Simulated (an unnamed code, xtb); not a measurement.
Two isomers of C3HN3O

We compare X, `N#Cc1ncno1`, a singlet, with Y, `N#Cc1ncon1`, a singlet. Both are isolated molecules in the gas phase, relaxed with r2SCAN-D4/def2-SVP.

Energies in hartree; the thermal terms are from r2SCAN-D4/def2-SVP harmonic frequencies (ideal gas, rigid rotor, one conformer each, 298.15 K, 1 atm) and include the zero-point energy:

```
                              X           Y
E, CCSD(T)/def2-SVP  −353.120115  −353.123398
    E, MP2/def2-SVP  −353.064516  −353.067326
  E, MP2/def2-TZVPP  −353.710891  −353.713151
  zero-point energy     0.045069     0.045186
       H(298 K) − E     0.051037     0.051129
       G(298 K) − E     0.016079     0.016216
```

Correct the CCSD(T) difference for the basis set by the MP2 change, then work out ΔE, ΔE₀, ΔH and ΔG for X → Y in kJ/mol (1 Eh = 2625.50 kJ/mol) and the equilibrium ratio [Y]/[X].

1. Differences Y − X: CCSD(T) −0.003283, MP2 in the small set −0.002810, MP2 in the large set −0.002260 Eh.
2. ΔE = −0.003283 + (−0.002260 − (−0.002810)) = −0.002733 Eh = −7.18 kJ/mol.
3. ΔE₀ = ΔE + ΔZPE = −0.002733 + (+0.000117) Eh = −6.87 kJ/mol.
4. ΔH = ΔE + (+0.000092) Eh = −6.93 kJ/mol.
5. ΔG = ΔE + (+0.000137) Eh = −6.82 kJ/mol, so ΔS = (ΔH − ΔG)/T = −0.4 J/(mol K).
6. kT = 0.9442 mEh, so K = [Y]/[X] = exp(−ΔG/kT) = exp(+2.75) ≈ 16.

Structure Y is favoured at this temperature. An error of 4 kJ/mol in ΔG would change K by a factor of 5. Mirror images and further conformers aren't counted.

As drawn, both hold the same kinds of bond in the same numbers.

Other levels gave ΔE = −3.3 (GFN2-xTB); −6.9 (HF/STO-3G, GFN2-xTB geometries); −5.0 (r2SCAN-D4/def2-SVP//GFN2-xTB); −5.1 (r2SCAN-D4/def2-SVP); −12.6 (HF/def2-SVP); −7.4 (MP2/def2-SVP); −8.6 (CCSD(T)/def2-SVP) kJ/mol. The correlated steps freeze 7 core orbitals. Programs: unnamed code, xtb 6.7.1.

Wall-clock times with 8 atoms in the input: unnamed code (12 runs), 0.27 to 82 s each. They ran on 2 threads of Intel Xeon at 2.7 GHz. The times give a sense of scale. The hosts were shared, so the times are rough. The unnamed code was a development build.
